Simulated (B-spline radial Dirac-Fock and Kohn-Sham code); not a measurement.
# U³⁺ 4s: cross section and angular parameters

System: uranium as U³⁺, 1s2 2s2 2p6 3s2 3p6 3d10 4s2 4p6 4d10 4f14 5s2 5p6 5d10 5f3 6s2 6p6; threshold 1444.4 eV (orbital energy of the model). These are calculated numbers from a B-spline atomic structure program; the model is Dirac-Hartree-Slater photoionisation with a Latter tail; cross sections with all multipoles, angular parameters from the dipole term and its interference with E2.

Input file task.json (cfg lists n, l and occupation; rrms is the nuclear radius in fm):

```json
{"items": [{
  "Z": 92,
  "q": 3,
  "cfg": [[1, 0, 2], [2, 0, 2], [2, 1, 6], [3, 0, 2], [3, 1, 6], [3, 2, 10], [4, 0, 2], [4, 1, 6], [4, 2, 10], [4, 3, 14], [5, 0, 2], [5, 1, 6], [5, 2, 10], [5, 3, 3], [6, 0, 2], [6, 1, 6]],
  "A": 238,
  "rrms": 5.8571,
  "do": "xps",
  "hv": [52.0, 67.5, 70.9, 73.6, 97.6, 106.0, 141.0, 150, 166.0, 200, 607.0, 800, 803.0, 901.0, 1000, 1470.0, 1486.9, 2000, 2020.0, 2980.0, 2984.4, 3220.0, 4230.0, 4490.0, 4960.0, 5830.0, 5880.0, 6000, 6320.0, 8720.0]
}]}
```

Run with: `python xray2_run.py task.json out`

For linearly polarised light dσ/dΩ = σ/(4π) [1 + β P₂(cos θ) + (δ + γ cos²θ) sin θ cos φ], with θ from the polarisation vector and φ the angle between the beam and the projection of the electron momentum on the plane normal to the polarisation.

```
hν (eV)  σ (kb)      β      γ
   1470    26.7  1.419  0.923
 1486.9    26.2  1.432  0.945
   2000    19.1  1.590  0.955
   2020    18.9  1.594  0.953
   2980    11.4  1.705  0.793
 2984.4    11.4  1.705  0.793
   3220    10.3  1.721  0.750
   4230       ?      ?      ?
   4490    6.24  1.773  0.526
   4960    5.31  1.784  0.449
   5830    4.07  1.800  0.323
   5880    4.02  1.800  0.316
   6000    3.89  1.802  0.301
   6320    3.57  1.807  0.261
   8720    2.07  1.832  0.024
```

Question: Give the values at 4230 eV.

Answer: σ = 6.86 kb, β = 1.765, γ = 0.570.
